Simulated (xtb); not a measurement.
Ag, quartet (GFN-xTB shapes and energies of metal compounds can be far from the true ones) (a state made from the parent by changing its charge; the spin is typed, not shown lowest); GFN1-xTB in xtb.

The xtb input:
```
$ xtb mol.xyz --gfn 1 --chrg 0 --uhf 3 --json

# file mol.xyz
1

Ag     0.00000000     0.00000000     0.00000000
```

The log (banner, timings and long lists left out):

```
   ID    Z sym.   atoms
    1   47 Ag     1

           -------------------------------------------------
          |                Calculation Setup                |
           -------------------------------------------------

           -------------------------------------------------
          |                 G F N 1 - x T B                 |
           -------------------------------------------------

          ...................................................
          :                      SETUP                      :
          :.................................................:
          :  # basis functions                  10          :
          :  # atomic orbitals                   9          :
          :  # shells                            3          :
          :  # electrons                        11          :
          :  # halogen bonds                     0          :
          :  max. iterations                   250          :
          :  Hamiltonian                  GFN1-xTB          :
          :  restarted?                      false          :
          :  GBSA solvation                  false          :
          :  PC potential                    false          :
          :  electronic temp.          300.0000000     K    :
          :  accuracy                    1.0000000          :
          :  -> integral cutoff          0.2500000E+02      :
          :  -> integral neglect         0.1000000E-07      :
          :  -> SCF convergence          0.1000000E-05 Eh   :
          :  -> wf. convergence          0.2000000E-04 e    :
          :  Broyden damping             0.4000000          :
          :  net charge                          0          :
          :  unpaired electrons                  3          :
          ...................................................

 iter      E             dE          RMSdq      gap      omega  full diag
   1     -3.5321906 -0.353219E+01  0.141E+01    0.00       0.0  T
   2     -3.5321906  0.000000E+00  0.113E+01    0.00       0.0  T
   3     -3.5321906  0.000000E+00  0.871E+00    0.00       0.0  T
   4     -3.5321906  0.000000E+00  0.697E+00    0.00       0.0  T
   5     -3.5321906  0.000000E+00  0.558E+00    0.00       0.0  T
   6     -3.5321906  0.000000E+00  0.446E+00    0.00       0.0  T
   7     -3.5321906  0.000000E+00  0.357E+00    0.00       0.0  T
   8     -3.5321906  0.000000E+00  0.285E+00    0.00       0.0  T
   9     -3.5321906 -0.444089E-15  0.228E+00    0.00       0.0  T
  10     -3.5321906  0.000000E+00  0.183E+00    0.00       0.0  T
  11     -3.5321906  0.000000E+00  0.141E+00    0.00       0.0  T
  12     -3.5321906  0.000000E+00  0.113E+00    0.00       0.0  T
  13     -3.5321906  0.000000E+00  0.900E-01    0.00       0.0  T
  14     -3.5321906  0.000000E+00  0.720E-01    0.00       0.0  T
  15     -3.5321906  0.000000E+00  0.576E-01    0.00       0.0  T
  16     -3.5321906  0.000000E+00  0.461E-01    0.00       0.0  T
  17     -3.5321906  0.000000E+00  0.369E-01    0.00       0.0  T
  18     -3.5321906  0.000000E+00  0.295E-01    0.00       0.0  T
  19     -3.5321906  0.000000E+00  0.236E-01    0.00       0.0  T
  20     -3.5321906  0.000000E+00  0.189E-01    0.00       0.0  T
  21     -3.5321906  0.000000E+00  0.151E-01    0.00       0.0  T
  22     -3.5321906  0.000000E+00  0.121E-01    0.00       0.0  T
  23     -3.5321906  0.000000E+00  0.967E-02    0.00       0.0  T
  24     -3.5321906  0.000000E+00  0.773E-02    0.00       0.0  T
  25     -3.5321906  0.000000E+00  0.619E-02    0.00       0.0  T
  26     -3.5321906  0.000000E+00  0.495E-02    0.00       0.0  T
  27     -3.5321906  0.000000E+00  0.396E-02    0.00       0.0  T
  28     -3.5321906  0.000000E+00  0.317E-02    0.00       0.0  T
  29     -3.5321906  0.000000E+00  0.253E-02    0.00       0.0  T
  30     -3.5321906  0.000000E+00  0.203E-02    0.00       0.0  T
  31     -3.5321906  0.000000E+00  0.162E-02    0.00       0.0  T
  32     -3.5321906  0.000000E+00  0.130E-02    0.00       0.0  T
  33     -3.5321906  0.000000E+00  0.104E-02    0.00       0.0  T
  34     -3.5321906  0.000000E+00  0.830E-03    0.00       0.0  T
  35     -3.5321906  0.000000E+00  0.664E-03    0.00       0.0  T
  36     -3.5321906  0.000000E+00  0.531E-03    0.00       0.0  T
  37     -3.5321906  0.000000E+00  0.425E-03    0.00       0.0  T
  38     -3.5321906  0.000000E+00  0.340E-03    0.00       0.0  T
  39     -3.5321906  0.000000E+00  0.272E-03    0.00       0.0  T
  40     -3.5321906  0.000000E+00  0.218E-03    0.00       0.0  T
  41     -3.5321906  0.000000E+00  0.174E-03    0.00       0.0  T
  42     -3.5321906  0.000000E+00  0.139E-03    0.00       0.0  T
  43     -3.5321906  0.000000E+00  0.111E-03    0.00       0.0  T
  44     -3.5321906  0.000000E+00  0.892E-04    0.00       0.0  T
  45     -3.5321906  0.000000E+00  0.713E-04    0.00       0.0  T
  46     -3.5321906  0.000000E+00  0.571E-04    0.00       0.0  T
  47     -3.5321906  0.000000E+00  0.457E-04    0.00       0.0  T
  48     -3.5321906  0.000000E+00  0.365E-04    0.00       0.0  T
  49     -3.5321906  0.000000E+00  0.292E-04    0.00       0.0  T
  50     -3.5321906  0.000000E+00  0.234E-04    0.00       0.0  T
  51     -3.5321906  0.000000E+00  0.187E-04    0.00       0.0  T
  52     -3.5321906  0.000000E+00  0.150E-04    0.00       0.0  T

   *** convergence criteria satisfied after 52 iterations ***

         :::::::::::::::::::::::::::::::::::::::::::::::::::::
         ::                     SUMMARY                     ::
         :::::::::::::::::::::::::::::::::::::::::::::::::::::
         :: total energy              -3.532190564890 Eh    ::
         :: gradient norm              0.000000000000 Eh/a0 ::
         :: HOMO-LUMO gap              0.000000000000 eV    ::
         ::.................................................::
         :: SCC energy                -3.532190564890 Eh    ::
         :: -> electrostatic           0.002876217573 Eh    ::
         :: repulsion energy           0.000000000000 Eh    ::
         :: dispersion energy          0.000000000000 Eh    ::
         :: halogen bond corr.         0.000000000000 Eh    ::
         :: add. restraining           0.000000000000 Eh    ::
         :: total charge               0.000000000164 e     ::
         :::::::::::::::::::::::::::::::::::::::::::::::::::::

           -------------------------------------------------
          |                Property Printout                |
           -------------------------------------------------

    * Orbital Energies and Occupations

         #    Occupation            Energy/Eh            Energy/eV
      -------------------------------------------------------------
         1        1.8000           -0.3882701             -10.5654
         2        1.8000           -0.3882701             -10.5654
         3        1.8000           -0.3882701             -10.5654
         4        1.8000           -0.3882701             -10.5654
         5        1.8000           -0.3882701             -10.5654
         6        1.0000           -0.2486685              -6.7666
         7        0.3333           -0.1528931              -4.1604 (HOMO)
         8        0.3333           -0.1528931              -4.1604 (LUMO)
         9        0.3333           -0.1528931              -4.1604
      -------------------------------------------------------------
                  HL-Gap            0.0000000 Eh            0.0000 eV
             Fermi-level           -0.2702524 Eh           -7.3539 eV

  Mulliken/CM5 charges         n(s)   n(p)   n(d)
     1Ag    0.00000  0.00000   1.000  1.000  9.000

Wiberg/Mayer (AO) data.
largest (>0.10) Wiberg bond orders for each atom

 ---------------------------------------------------------------------------
     #   Z sym  total        # sym  WBO       # sym  WBO       # sym  WBO
 ---------------------------------------------------------------------------
     1  47 Ag   0.000
 ---------------------------------------------------------------------------

 dipole moment from electron density (au)
     X       Y       Z
   0.0000   0.0000   0.0000  total (Debye):    0.000

           -------------------------------------------------
          | TOTAL ENERGY               -3.532190564890 Eh   |
          | GRADIENT NORM               0.000000000000 Eh/α |
          | HOMO-LUMO GAP               0.000000000000 eV   |
           -------------------------------------------------

normal termination of xtb
```
